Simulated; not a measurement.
CHBClFOS (`FC1(S)OB1Cl`), one more setting.

```yaml
crystal:
  periodic: [false, false, false]
  atoms:
    - {symbol: F, position_ang: [-1.559302, -0.726268, -0.193751]}
    - {symbol: C, position_ang: [-0.295956, -0.329789, 0.058189]}
    - {symbol: S, position_ang: [0.899182, -1.630224, -0.159598]}
    - {symbol: O, position_ang: [-0.188439, 0.303388, 1.376438]}
    - {symbol: B, position_ang: [0.005824, 1.120509, 0.333657]}
    - {symbol: Cl, position_ang: [0.337950, 2.766982, 0.039833]}
    - {symbol: H, position_ang: [0.862140, -1.572597, -1.500469]}
basis:
  gaussian: {orbitals: def2-TZVPP, fitting: {mean_field: def2-universal-jkfit}}
hamiltonian: {xc: {name: BLYP}, dispersion: d4}
output: {forces: true}
```

```sh
$ dft run in.yaml --threads 4 --pin off --events-out ev --progress --plain --max-ram 10444MiB
```

It prints (some lines left out):

```
Functional definition: BLYP
578 factors; integrals over basis functions are off by at most 1.6e0 eV
mean field evaluation 1: about -29847.1525 eV, gradient 6.2e1 eV
mean field evaluation 2: about -29806.9636 eV, gradient 1.5e2 eV
mean field evaluation 4: about -29854.0556 eV, gradient 1.4e1 eV
mean field evaluation 8: about -29854.4332 eV, gradient 9.9e-2 eV
mean field evaluation 16: about -29854.4329 eV, gradient 6.8e-5 eV
mean field -29854.43285471 eV, -1097.1301713491 hartree, gradient 6.8e-5 eV, S^2 0.000000; 0 other end points of the search recorded, 0 dependent functions left out
reference -29854.43318994 eV, -1097.1301836685 hartree; 31, 31 occupied and 191, 191 virtual orbitals, 578 factors
Total energy: -29854.85417217 eV, -1097.1456544803 hartree
Atom 0 at    -1.559302    -0.726268    -0.193751 Å, force    -1.140644    -0.356883    -0.249342 eV/Å
Atom 1 at    -0.295956    -0.329789     0.058189 Å, force     0.519042     0.124082    -0.629542 eV/Å
Atom 2 at     0.899182    -1.630224    -0.159598 Å, force     0.471012    -0.503865     0.130887 eV/Å
Atom 3 at    -0.188439     0.303388     1.376438 Å, force    -0.012226     0.061698     1.459756 eV/Å
Atom 4 at     0.005824     1.120509     0.333657 Å, force     0.066178     0.231228    -0.384949 eV/Å
Atom 5 at     0.337950     2.766982     0.039833 Å, force     0.090411     0.455526    -0.079758 eV/Å
Atom 6 at     0.862140    -1.572597    -1.500469 Å, force     0.006227    -0.011787    -0.247052 eV/Å
Dipole moment:     0.174546     0.159073    -0.292814 e Å
```

Hardware: 4 threads of a server CPU on a shared host. Wall time 6 s, peak host memory 0.26 GiB.
